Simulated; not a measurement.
The numbers below are computed, except where a source is named.
Task: These are the eigenvalues of the occupied orbitals of an atom or ion with whole-number occupations (eV). Level of theory: scalar-relativistic Kohn-Sham, r2SCAN, spin-polarised, spherical densities, finite nucleus; meta-GGA in the generalised Kohn-Sham scheme; Fermi nuclear charge, rms radius of each element as measured or else 0.836 A^(1/3) + 0.57 fm (a radial shooting solver on a logarithmic mesh with Libxc functionals).

orbital  eigenvalue
1s up     -207056.2
1s down   -207056.2
2s up     -42784.81
2s down   -42784.80
2p up     -31479.83
2p down   -31479.81
3s up     -11569.65
3s down   -11569.64
3p up     -8560.280
3p down   -8560.269
3d up     -6832.963
3d down   -6832.954
4s up     -3365.221
4s down   -3365.201
4p up     -2391.502
4p down   -2391.484
4d up     -1732.558
4d down   -1732.538
4f up     -1135.745
4f down   -1135.726
5s up     -901.8481
5s down   -901.7905
5p up     -577.9659
5p down   -577.9241
5d up     -334.8490
5d down   -334.8007
6s up     -178.5060
6s down   -178.3651
5f up     -113.3562
5f down   -113.2862
6p up      -87.5093
6p down    -87.4757
6d up      -22.2407
6d down    -21.9562
7s up      -19.4748
7s down    -17.9773
7p up       -5.1372

Which element is it, and in what charge state? The configuration may be excited. Open shells, if any, are filled with parallel spins first.

Result: Z = 115, moscovium, charge 0: Mc in [Rn] 5f14 6d10 7s2 7p3. The list shows which subshells hold electrons but not how many an open one holds; the 1s level, -7609.2 hartree, gives Z - s = 123.4 by -(Z - s)^2/2, which with screening and relativity narrows Z to a few neighbours, and the depths of the outer levels then fix element, charge and occupations together.

Cost: the run behind this needed 0.25 s (wall time) on one thread (processor not recorded).
